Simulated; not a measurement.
Values are calculated unless marked as measured or tabulated.
Ca3+, 17 electrons, occupied as [Ne] 3s1.5 3p5 3d0.5 (fractional occupations, a model configuration). Level of theory: Dirac Kohn-Sham, PBE, spin-unpolarised, spherical densities, finite nucleus; open shells fill j = l - 1/2 first; Fermi nuclear charge, rms radius 3.4776 fm (a radial shooting solver on a logarithmic mesh with Libxc functionals).

Radial electron density D(r) = 4 pi r^2 rho(r):

```
   r/bohr * D(r) (the largest magnitude, 24.4, reaches the edge; | marks zero)
 0.006584 |    *
 0.007423 |     *
  0.00837 |       *
 0.009513 |         *
  0.01073 |           *
  0.01209 |             *
  0.01363 |                *
  0.01537 |                   *
  0.01733 |                      *
  0.01954 |                          *
  0.02221 |                              *
  0.02504 |                                  *
  0.02824 |                                       *
  0.03184 |                                           *
   0.0359 |                                              *
  0.04047 |                                                 *
  0.04563 |                                                   *
  0.05186 |                                                    *
  0.05848 |                                                    *
  0.06593 |                                                  *
  0.07434 |                                               *
  0.08382 |                                            *
   0.0945 |                                         *
   0.1066 |                                       *
   0.1211 |                                     *
   0.1365 |                                      *
    0.154 |                                        *
   0.1736 |                                            *
   0.1957 |                                                 *
   0.2207 |                                                    *
   0.2488 |                                                      *
   0.2828 |                                                     *
   0.3188 |                                                 *
   0.3595 |                                          *
   0.4053 |                                 *
    0.457 |                         *
   0.5152 |                  *
   0.5809 |              *
   0.6603 |            *
   0.7444 |             *
   0.8394 |              *
   0.9464 |               *
    1.067 |               *
    1.203 |             *
    1.356 |          *
    1.542 |       *
    1.738 |    *
     1.96 |  *
     2.21 | *
    2.491 |*
    2.809 *
    3.167 *
      3.6 *
    4.059 *
    4.576 *
     5.16 *
```

D(r) has 3 maxima, at r = 0.0527, 0.255, 0.985 bohr, and minima at 0.123, 0.676 bohr, inside which lie 2.16, 10.42 electrons.

Cost: the run behind this took 0.06 s on one thread (processor not recorded).
